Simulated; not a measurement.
Results of a calculation; reference values are marked as such.
Initial-state core-level shifts of the berkelium ion Bk3+ when its valence configuration changes from [Rn] 5f8. Level of theory: scalar-relativistic Kohn-Sham, SCAN, spin-polarised, spherical densities, finite nucleus; open shells are filled with parallel spins first (spin-orbit coupling, left out, can overturn this in heavy ions); meta-GGA in the generalised Kohn-Sham scheme; Fermi nuclear charge, rms radius 5.82 fm (estimated from 0.836 A^(1/3) + 0.57 fm) (a radial shooting solver on a logarithmic mesh with Libxc functionals). Shifts are changes of the shell-averaged eigenvalues in eV (positive: less bound); the change of the density at the nucleus, which sets a Mossbauer isomer shift, is in e/bohr^3, on a base of 1.054e+07.

valence               3s       4s       4p       4f  density at nucleus
5f7.5 7p0.5       -4.766   -4.734   -4.723   -4.740                 +74
5f7 7p1           -9.651   -9.577   -9.553   -9.589                +157
5f6 7s1 7p1      -18.743  -18.513  -18.458  -18.551                +862
5f7.5 6d0.5       -2.954   -2.928   -2.917   -2.936                 +65
5f6 7p2          -20.176  -19.951  -19.894  -19.984                +362
5f6.5 6d1 7p0.5  -11.192  -11.069  -11.031  -11.093                +230
5f5 7s1 7p2      -29.779  -29.350  -29.253  -29.406               +1127

Time and hardware: 8 timed runs behind this took 0.31 to 0.52 s of wall time each (median 0.34 s), on one thread (processor not recorded).
